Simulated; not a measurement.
A nudged elastic band was laid between two geometries of CH6AlNSi (10 atoms, charge 0, multiplicity 1).

These are results of RKS PBE-D4/STO-3G, not measurements.

- movable images: 9
- climbing image: yes
- spring: 5.0 eV/Å²
- optimiser: quadratic models (default)
- start path: IDPP
- force threshold: 0.05 eV/Å
- iteration limit: 60
- end points: relaxed

Image 0:

```xyz
10
Properties=species:S:1:pos:R:3
C -0.160 1.461 -0.198
N 0.125 0.007 -0.247
Al 0.772 -1.386 -1.045
Si -0.203 -1.344 0.925
H 0.201 1.969 -1.120
H 0.335 1.959 0.671
H -1.254 1.673 -0.110
H 1.472 -1.755 -2.331
H -1.632 -1.504 1.225
H 0.428 -1.129 2.234
```

Image 10:

```xyz
10
Properties=species:S:1:pos:R:3
C -0.293 1.434 -0.236
N 0.039 -0.011 -0.272
Al 0.454 -1.451 -1.137
Si 0.186 -1.264 1.037
H 0.428 2.017 0.389
H -1.310 1.622 0.187
H -0.273 1.873 -1.259
H 0.706 -1.913 -2.553
H -1.055 -1.434 1.805
H 1.202 -0.924 2.041
```

What changes between the two ends?

No bond is made or broken. The dihedral H6–C1–N2–Si4 goes from 60 to -61°. The two ends are copies of one structure, up to a mirror image or an exchange of like atoms.

What energy profile does the band end with?

It converged. The highest image is number 5 of 0 to 10, 0.9 kcal/mol above the ends, which have the same energy within 2 meV. A vibrational analysis at the climbing image gives one clearly imaginary mode, 130i cm⁻¹: a first-order saddle point. Limits of this set-up: minimal basis.

```
image  path coordinate (Å)  energy (kcal/mol)  dihedral H6–C1–N2–Si4 (°)
    0                 0.00                0.0                         60
    1                 0.35                0.1                         49
    2                 0.70                0.3                         37
    3                 1.05                0.6                         25
    4                 1.39                0.8                         13
    5                 1.74                0.9                          0
    6                 2.09                0.8                        -13
    7                 2.44                0.6                        -26
    8                 2.79                0.3                        -38
    9                 3.14                0.1                        -49
   10                 3.50                0.0                        -61
```

What is the geometry of the highest image?


```xyz
10
Properties=species:S:1:pos:R:3:forces:R:3
C -0.249 1.449 -0.229 0.00 0.00 -0.01
N 0.050 -0.007 -0.259 0.00 0.02 0.01
Al 0.482 -1.436 -1.137 0.00 -0.01 -0.01
Si 0.104 -1.292 1.023 0.00 -0.01 0.00
H 0.612 2.061 -0.590 0.00 0.00 0.00
H -0.489 1.796 0.800 0.00 0.00 0.01
H -1.122 1.710 -0.875 0.00 0.00 0.00
H 0.800 -1.882 -2.544 0.00 0.00 0.00
H -1.178 -1.453 1.724 0.00 0.00 0.01
H 1.073 -0.997 2.088 -0.01 0.00 0.00
```

What are the harmonic wavenumbers there?

130i, 218, 266, 405, 494, 496, 541, 692, 718, 752, 854, 1141, 1151, 1193, 1332, 1553, 1638, 1649, 2413, 2482, 2520, 3160, 3293, 3337 cm⁻¹.

Run time: 63 s on 1 CPU thread of a shared host.
